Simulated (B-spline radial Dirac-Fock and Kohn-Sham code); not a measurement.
# Photoelectron lines of Np at 579 eV

System: atomic neptunium in the configuration 1s2 2s2 2p6 3s2 3p6 3d10 4s2 4p6 4d10 4f14 5s2 5p6 5d10 5f4 6s2 6p6 6d1 7s2.

Input file task.json (cfg lists n, l and occupation; rrms is the nuclear radius in fm):

```json
{"items": [{
  "Z": 93,
  "q": 0,
  "cfg": [[1, 0, 2], [2, 0, 2], [2, 1, 6], [3, 0, 2], [3, 1, 6], [3, 2, 10], [4, 0, 2], [4, 1, 6], [4, 2, 10], [4, 3, 14], [5, 0, 2], [5, 1, 6], [5, 2, 10], [5, 3, 4], [6, 0, 2], [6, 1, 6], [6, 2, 1], [7, 0, 2]],
  "A": 237,
  "rrms": 5.7436,
  "do": ["binding", "quiet", "photo"],
  "hv": [40.5, 41.8, 57.5, 212.0, 213.0, 308.0, 326.0, 380.0, 428.0, 579.0, 717.0, 875.0, 1440.0, 1930.0, 2120.0, 2150.0, 2920.0, 3060.0, 3480.0, 4420.0, 4620.0, 22900.0, 29200.0, 52200.0]
}]}
```

Command: `python xray_run.py task.json out`

Method: the independent-particle Dirac-Slater model, thresholds from Dirac-Fock. Computed with an atomic code on a B-spline grid. The asymmetry parameter β is from the dipole term alone. Kinetic energies are from the vacuum level. Open shells are spread statistically over j, without multiplet splitting.

The last column is dσ/dΩ = σ/(4π) · [1 + β P₂(cos θ)] at θ = 0° from the polarisation vector of linearly polarised light.

```csv
subshell,electrons,binding (eV),kinetic (eV),σ (kb),β,dσ/dΩ (kb/sr)
4f5/2,6,421.5,157.5,1640,0.42,185
4f7/2,8,410.1,168.9,?,?,?
5s,2,349.3,229.7,33.8,1.12,5.70
5p1/2,2,280.5,298.5,24.0,0.02,1.94
5p3/2,4,222.4,356.6,116,0.40,12.9
5d3/2,4,118.6,460.4,85.6,-0.05,6.45
5d5/2,6,109.9,469.1,143,0.43,16.3
5f5/2,1.71,7.44,571.6,41.7,0.59,5.27
5f7/2,2.29,6.54,572.5,54.3,0.64,7.08
6s,2,57.48,521.5,9.16,1.38,1.74
6p1/2,2,35.42,543.6,5.45,0.43,0.622
6p3/2,4,25.53,553.5,20.9,0.71,2.85
6d3/2,0.4,4.66,574.3,0.697,0.20,0.0664
6d5/2,0.6,4.39,574.6,1.01,0.65,0.133
7s,2,5.33,573.7,0.958,1.42,0.184
```

Task: What are σ and β for 4f7/2?

Result: σ = 2280 kb, the largest of all subshells and 51 % of the total, and β = 0.37, which gives dσ/dΩ = 249 kb/sr.

Run: 5.1 s of CPU time on 1 thread of Neoverse-V1 (shared host), peak memory 0.48 GiB.
